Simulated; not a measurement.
Isolated molecules relaxed with PBE0-D4/def2-TZVP; ΔE leaves out vibrations. CBS: MP2 limit from def2 TZ/QZ plus the TZ coupled-cluster correction, frozen cores. Functionals use def2-TZVPP. B3LYP here is the variant with VWN-RPA as its local correlation; programs differ in this. Each species was taken in one conformer, which may not be the lowest.

`CC(F)C1=C[SiH2]1` → `C=C1C[SiH]1CF`  (isomerisation)

```json
{"level": "PBE-D4", "ΔE (kJ/mol)": "19.7", "difference from CCSD(T)/CBS": "-12.9"}
{"level": "r2SCAN-D4", "ΔE (kJ/mol)": "27.7", "difference from CCSD(T)/CBS": "-4.9"}
{"level": "PBE0-D4", "ΔE (kJ/mol)": "27.8", "difference from CCSD(T)/CBS": "-4.8"}
{"level": "B3LYP-D4", "ΔE (kJ/mol)": "24.0", "difference from CCSD(T)/CBS": "-8.6"}
{"level": "ωB97X-V", "ΔE (kJ/mol)": "33.9", "difference from CCSD(T)/CBS": "1.3"}
{"level": "ωB97M-V", "ΔE (kJ/mol)": "31.7", "difference from CCSD(T)/CBS": "-0.9"}
{"level": "B2PLYP", "ΔE (kJ/mol)": "29.3", "difference from CCSD(T)/CBS": "-3.3"}
{"level": "PBE", "ΔE (kJ/mol)": "19.1", "difference from CCSD(T)/CBS": "-13.5"}
{"level": "r2SCAN", "ΔE (kJ/mol)": "27.5", "difference from CCSD(T)/CBS": "-5.1"}
{"level": "PBE0", "ΔE (kJ/mol)": "27.3", "difference from CCSD(T)/CBS": "-5.3"}
{"level": "B3LYP", "ΔE (kJ/mol)": "23.1", "difference from CCSD(T)/CBS": "-9.5"}
{"level": "HF/def2-TZVPP", "ΔE (kJ/mol)": "44.7", "difference from CCSD(T)/CBS": "12.1"}
{"level": "MP2/def2-TZVPP", "ΔE (kJ/mol)": "37.3", "difference from CCSD(T)/CBS": "4.7"}
{"level": "SCS-MP2/def2-TZVPP", "ΔE (kJ/mol)": "36.9", "difference from CCSD(T)/CBS": "4.3"}
{"level": "CCSD/def2-TZVPP", "ΔE (kJ/mol)": "34.6", "difference from CCSD(T)/CBS": "2.0"}
{"level": "CCSD(T)/def2-TZVPP", "ΔE (kJ/mol)": "33.3", "difference from CCSD(T)/CBS": "0.7"}
{"level": "HF/def2-QZVPP", "ΔE (kJ/mol)": "44.8", "difference from CCSD(T)/CBS": "12.2"}
{"level": "MP2/def2-QZVPP", "ΔE (kJ/mol)": "36.9", "difference from CCSD(T)/CBS": "4.3"}
{"level": "SCS-MP2/def2-QZVPP", "ΔE (kJ/mol)": "36.4", "difference from CCSD(T)/CBS": "3.8"}
{"level": "HF/CBS(def2)", "ΔE (kJ/mol)": "44.8", "difference from CCSD(T)/CBS": "12.2"}
{"level": "MP2/CBS(def2)", "ΔE (kJ/mol)": "36.6", "difference from CCSD(T)/CBS": "4.0"}
{"level": "CCSD/CBS(def2)", "ΔE (kJ/mol)": "33.9", "difference from CCSD(T)/CBS": "1.3"}
{"level": "CCSD(T)/CBS", "ΔE (kJ/mol)": "32.6", "difference from CCSD(T)/CBS": "0"}
```

Largest T1 diagnostic among the species: 0.012.

In def2-TZVPP, CCSD(T) changes the Hartree–Fock value by −11.5 kJ/mol (the triples alone add −1.4 kJ/mol) and MP2 changes it by −7.4 kJ/mol. From PBE to PBE0 (25 % exact exchange), in def2-TZVPP and without D4, ΔE moves by +8.2 kJ/mol.

CCSD(T)/CBS has its own doubt, a few kJ/mol and more with outer-core shells, so smaller differences from it don't rank the levels.

Wall-clock times of runs on species here (13 atoms): PBE-D4/def2-TZVPP single point (2 runs), 2.6 to 3 s each; r2SCAN-D4/def2-TZVPP single point (2 runs), 4 to 5.5 s each; B3LYP-D4/def2-TZVPP single point (2 runs), 6 to 6.5 s each; wB97M-V/def2-TZVPP single point (2 runs), 11 to 15 s each; PBE0-D4/def2-TZVP relaxation (2 runs), 23 to 31 s each; CCSD(T)/def2-TZVPP single point (2 runs), 8.1 to 14 min each. They ran on 4 threads of Arm Neoverse V2 or Intel Xeon Platinum 8488C. The hosts were shared, and the program was a development build.
